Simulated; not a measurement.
Input (CCSD(T)/def2-TZVPPD):
A basis named .json is the Basis Set Exchange file of that set.

Input:
```yaml
crystal:
  periodic: [false, false, false]
  atoms:
    - {symbol: In, position_ang: [-0.00000000, -0.00000000, -1.45691039]}
    - {symbol: I, position_ang: [0.00000000, 0.00000000, 1.34695489]}
basis:
  gaussian:
    orbitals: def2-TZVPPD.json
magnetization: {spin_polarized: true, initial_magnetization: 2}
correlation: {method: ccsd_t, electrons: outside_noble_gas}
```

End of the output:

```
mean field evaluation 192: about -13220.2679 eV, gradient 7.2e-4 eV
mean field evaluation 224: about -13220.1197 eV, gradient 7.2e-4 eV
mean field evaluation 256: about -13218.5857 eV, gradient 4.7e-2 eV
mean field evaluation 288: about -13218.5862 eV, gradient 7.9e-4 eV
mean field evaluation 320: about -13217.9428 eV, gradient 6.3e-4 eV
mean field evaluation 352: about -13217.7052 eV, gradient 3.7e-2 eV
mean field evaluation 384: about -13218.0466 eV, gradient 9.3e0 eV
mean field evaluation 416: about -13221.4328 eV, gradient 8.7e-3 eV
mean field evaluation 448: about -13220.2679 eV, gradient 3.6e-3 eV
mean field evaluation 480: about -13220.1197 eV, gradient 1.3e-2 eV
mean field evaluation 512: about -13218.2602 eV, gradient 2.2e0 eV
mean field evaluation 544: about -13218.5861 eV, gradient 1.9e-2 eV
mean field evaluation 576: about -13217.9438 eV, gradient 1.4e-1 eV
mean field evaluation 608: about -13217.9428 eV, gradient 7.6e-3 eV
mean field evaluation 640: about -13217.0157 eV, gradient 2.1e0 eV
mean field evaluation 672: about -13214.8390 eV, gradient 1.6e1 eV
mean field evaluation 704: about -13220.9629 eV, gradient 8.2e0 eV
mean field evaluation 736: about -13219.5236 eV, gradient 1.6e-3 eV
mean field evaluation 768: about -13220.1197 eV, gradient 1.1e-3 eV
mean field evaluation 800: about -13220.2679 eV, gradient 1.6e-3 eV
mean field evaluation 832: about -13216.7318 eV, gradient 5.4e0 eV
mean field evaluation 864: about -13217.0875 eV, gradient 7.3e0 eV
mean field -13221.43276773 eV, -485.8786924052 hartree, gradient 2.1e-6 eV, S^2 2.027579; 13 other end points of the search recorded, 0 dependent functions left out
determinant -13221.43276773 eV, -485.8786924052 hartree, with singles and doubles -13226.39680419 eV, -486.0611173803 hartree
determinant -13220.26792103 eV, -485.8358850786 hartree, with singles and doubles -13225.25609042 eV, -486.0191969222 hartree
determinant -13220.11968426 eV, -485.8304374778 hartree, with singles and doubles -13225.12612929 eV, -486.0144209388 hartree
determinant -13219.52357406 eV, -485.8085308319 hartree, with singles and doubles -13224.69886659 eV, -485.9987193244 hartree
determinant -13218.58621487 eV, -485.7740835171 hartree, with singles and doubles -13223.79384403 eV, -485.9654603586 hartree
determinant -13217.94276113 eV, -485.7504370281 hartree, with singles and doubles -13222.99108534 eV, -485.9359595211 hartree
18 core orbitals not correlated
reference -13221.43276773 eV, -485.8786924052 hartree; 6, 4 occupied and 91, 93 virtual orbitals, 1045 factors
second order -4.38233374 eV of doubles, -0.00000000 eV of singles
coupled cluster: 0.59 GiB planned
cycle   1  -4.94342213 eV  change   -1.7e-1 eV  update   1.8e-2
cycle   2  -4.95305456 eV  change   -9.6e-3 eV  update   5.3e-3
cycle   3  -4.95467893 eV  change   -1.6e-3 eV  update   2.7e-3
cycle   4  -4.95626968 eV  change   -1.6e-3 eV  update   1.4e-3
cycle   5  -4.95685794 eV  change   -5.9e-4 eV  update   7.1e-4
cycle   6  -4.95702324 eV  change   -1.7e-4 eV  update   2.9e-4
cycle   7  -4.95704032 eV  change   -1.7e-5 eV  update   1.1e-4
cycle   8  -4.95703518 eV  change    5.1e-6 eV  update   4.5e-5
cycle   9  -4.95702887 eV  change    6.3e-6 eV  update   1.7e-5
cycle  10  -4.95702734 eV  change    1.5e-6 eV  update   6.4e-6
perturbative correction -0.22170700 eV, -0.0081475821 hartree
Total energy: -13226.61150208 eV, -486.0690073821 hartree
```

This state (charge 0, triplet) is run at the relaxed geometry of the species with charge 0 and multiplicity 1, and is a spin state other than that species' own.
